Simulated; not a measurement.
Values are calculated unless marked as measured or tabulated.
All-electron atom: No2+ in [Rn] 5f13 7d1 (not the ground configuration). Code: a radial shooting solver on a logarithmic mesh with Libxc functionals. Model: Dirac Kohn-Sham, PBE, spin-unpolarised, spherical densities, finite nucleus; open shells fill j = l - 1/2 first; Fermi nuclear charge, rms radius 5.9 fm (estimated from 0.836 A^(1/3) + 0.57 fm).

Normalised radial functions P(r) = r R(r) (large component), r in bohr:

```
   r/bohr * 6p3/2 (the largest magnitude, 0.928, reaches the edge; | marks zero)
0.0004936                             *
0.0006907                             *
0.0009588                             *
 0.001342                             *
 0.001878                             *
 0.002627                             *
 0.003647                             |*
 0.005104                             |*
 0.007142                             |*
 0.009994                             | *
  0.01387                             |  *
  0.01941                             |    *
  0.02717                             |    *
  0.03801                             |   *
  0.05277                             |*
  0.07385                        *    |
   0.1033                      *      |
   0.1446                           * |
   0.2007                             |       *
   0.2809                             |       *
   0.3931                       *     |
     0.55               *             |
   0.7635                             *
    1.068                             |                    *
    1.495                             |                          *
    2.092                             |                 *
    2.904                             |      *
    4.064                             |*
    5.687                             *
    7.958                             *
    11.05                             *
    15.46                             *
```

6p3/2: eigenvalue -45.255 eV, 4 radial nodes at r = 0.0547, 0.153, 0.344, 0.761 bohr, <r> = 1.58 bohr, 90 % of the charge inside 2.29 bohr.

Cost: the calculation behind this took 0.2 s of wall time on one thread (processor not recorded).
